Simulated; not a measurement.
Program: an electronic-structure code. Geometries: PBE0-D4/def2-TZVP. ΔE: electronic, gas phase. CBS: MP2 limit from def2 TZ/QZ plus the TZ coupled-cluster correction, frozen cores. DFT in def2-TZVPP. For Ge outer-core shells are correlated without core-valence functions, which leaves a few kJ/mol of doubt a bond. Scalar relativity is left out up to krypton. One conformer a species, not always the lowest.

`[NH2][GeH2][SiH2]F` + `C=C=CN` → `N[SiH2][GeH2][NH2]` + `C=C=CF`  (formal exchange of groups at the Si–F bond)

```json
{"level": "PBE0-D4", "ΔE (eV)": "1.17"}
{"level": "B2PLYP", "ΔE (eV)": "1.22"}
{"level": "SCS-MP2/def2-QZVPP", "ΔE (eV)": "1.26"}
{"level": "CCSD/CBS(def2)", "ΔE (eV)": "1.23"}
```

Problem. What does CCSD(T)/CBS give? (Estimate.)

Solution. The program gave: +1.21 eV. The listed levels differ from it by -0.04, 0.01, 0.05, 0.02 eV.

Largest T1 diagnostic among the species: 0.013.

From PBE to PBE0 (25 % exact exchange), in def2-TZVPP and without D4, ΔE moves by +0.04 eV.

CCSD(T)/CBS has its own doubt, a few kJ/mol and more with outer-core shells, so smaller differences from it don't rank the levels.

Wall-clock times of runs on species here (7 to 12 atoms): PBE0-D4/def2-TZVPP single point (4 runs), 1.8 to 3.2 s each; CCSD(T)/def2-TZVPP single point (4 runs), 34 s to 3.2 min each. They ran on 2 to 4 threads of Arm Neoverse V1 or Arm Neoverse V2. The hosts were shared with other jobs. The program was a development build.
